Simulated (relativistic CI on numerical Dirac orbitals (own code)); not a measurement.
## Mt⁴⁺ (6d5) in a crystal field

Calculated by Dirac-Coulomb-Breit CI, KLI orbitals optimised for each configuration, QED by a radiative potential, valence Slater integrals scaled by 0.8, one configuration in a parametric crystal field (own radial code).

Field parameters in Wybourne normalisation: D4h B²₀ = −7Ds, B⁴₀ = 21(Dq − Dt), B⁴₄ = 21√(5/14) Dq; Oh B⁴₀ = 21Dq, B⁴₄ = √(5/14) B⁴₀. The field is a parameter set, without covalency.

S and J are read from ⟨S²⟩ = S(S + 1) and ⟨J²⟩ = J(J + 1) of each level; they are not fictitious spins.

D4h, 10Dq = 41550, Ds = 930, Dt = -100 cm⁻¹, the lowest 16 levels:

```
E (cm⁻¹)  Degeneracy  Irrep     S     J
     0.0           2     Γ7  0.67  4.06
   13957           2     Γ7  0.65  4.23
   15907           2     Γ6  0.66  4.25
   30944           2     Γ6  1.40  3.58
   32668           2     Γ7  1.41  3.61
   39172           2     Γ7  1.56  3.59
   39667           2     Γ6  1.47  3.52
   41410           2     Γ7  1.44  3.49
   43393           2     Γ6  1.39  3.35
   44431           2     Γ6  1.21  3.98
   44455           2     Γ7  1.21  3.99
   44821           2     Γ7  1.22  3.85
   46616           2     Γ7  0.91  4.64
   46809           2     Γ6  1.16  4.23
   47969           2     Γ6  1.25  3.40
   48948           2     Γ6  1.16  4.06
```

Principal g values of the ground doublet: 1.65, 2.36, 2.36.

Oh, 10Dq = 36600 cm⁻¹, the lowest 10 levels:

```
E (cm⁻¹)  Degeneracy  Irrep     S     J
     0.0           2     Γ7  0.72  3.96
   14966           4     Γ8  0.72  4.22
   26765           4     Γ8  1.42  3.51
   34270           2     Γ7  1.62  3.53
   36186           4     Γ8  1.46  3.42
   38331           2     Γ6  1.44  3.30
   40292           4     Γ8  1.09  4.46
   40930           2     Γ7  1.14  3.93
   41791           2     Γ6  1.39  3.60
   41865           4     Γ8  1.21  3.96
```

Principal g values of the ground doublet: 2.15, 2.15, 2.15.

Oh, 10Dq = 33550 cm⁻¹, the lowest 16 levels:

| E (cm⁻¹) | Degeneracy | Irrep | S | J |
| --- | --- | --- | --- | --- |
| 0.0 | 2 | Γ7 | 0.75 | 3.89 |
| 15071 | 4 | Γ8 | 0.79 | 4.19 |
| 24054 | 4 | Γ8 | 1.42 | 3.46 |
| 31529 | 2 | Γ7 | 1.66 | 3.48 |
| 33684 | 4 | Γ8 | 1.46 | 3.40 |
| 35893 | 2 | Γ6 | 1.44 | 3.28 |
| 37645 | 4 | Γ8 | 1.11 | 4.47 |
| 38374 | 2 | Γ7 | 1.15 | 3.95 |
| 39384 | 2 | Γ6 | 1.38 | 3.62 |
| 39406 | 4 | Γ8 | 1.20 | 3.99 |
| 41094 | 4 | Γ8 | 1.10 | 3.74 |
| 42175 | 2 | Γ7 | 0.70 | 4.74 |
| 44689 | 2 | Γ6 | 0.66 | 4.46 |
| 46829 | 4 | Γ8 | 0.73 | 3.78 |
| 49772 | 4 | Γ8 | 1.75 | 3.77 |
| 50812 | 2 | Γ7 | 1.62 | 3.65 |

Principal g values of the ground doublet: 2.16, 2.16, 2.16.

Levels of this model without a field, named by their leading LS term (the scale mimics covalency, so terms lie below those of the real free ion): ⁶S5/2 0, ⁶S5/2 12994, ⁴G7/2 21423, ⁴D3/2 22121, ⁴G11/2 23001, ⁴G9/2 25232, ⁴D5/2 25887, ⁴P1/2 27312 cm⁻¹.
